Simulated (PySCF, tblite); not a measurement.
Isomers of C5H9FSi. Level: GFN2-xTB in tblite, geometry and Hessian alike; calculated harmonic values, unscaled, isolated species. The method is semi-empirical: single wavenumbers can be off by several per cent or more. Modes of hydrogen on silicon can be 10 to 20 % off. One conformer each.

Electronic energies: PBE0/pcSseg-1 single points on the GFN2-xTB geometries (PySCF, gas phase).

```tsv
SMILES	electronic energy, lowest = 0 (kJ/mol)
FCC1=C(C[SiH3])C1	423.1
C/C=C1\[SiH2]C[C@H]1F	275.9
CC1=C[Si@H](F)CC1	0.0
```

Question: How do GFN2-xTB zero-point energies change the relative energies?

Answer: 
```csv
SMILES,ZPE (kJ/mol),of it from modes above 1550 cm⁻¹,electronic (kJ/mol),"with ZPE, lowest = 0 (kJ/mol)",lowest mode (cm⁻¹),rings
CC1=C[Si@H](F)CC1,329.7,167.7,0.0,0.0,80,1
C/C=C1\[SiH2]C[C@H]1F,318.6,163.0,275.9,264.7,60,1
FCC1=C(C[SiH3])C1,308.2,159.0,423.1,401.5,17,1
```

The zero-point energies span 21.5 kJ/mol, from `FCC1=C(C[SiH3])C1` to `CC1=C[Si@H](F)CC1`. The order is unchanged.

Question: And how do the electronic energies of GFN2-xTB itself compare?

Answer: `CC1=C[Si@H](F)CC1` 0.0; `C/C=C1\[SiH2]C[C@H]1F` 221.3; `FCC1=C(C[SiH3])C1` 335.8 kJ/mol, lowest = 0. Against the energies above, taken from the same isomer `CC1=C[Si@H](F)CC1`, the largest difference is 87.3 kJ/mol.

Wall-clock times with 16 atoms in the input: PBE0/pcSseg-1 NMR shielding in PySCF (3 runs), 43 to 57 s each. They ran on one thread of Arm Neoverse N1. The times give a sense of scale. The hosts were shared, so the times are rough.
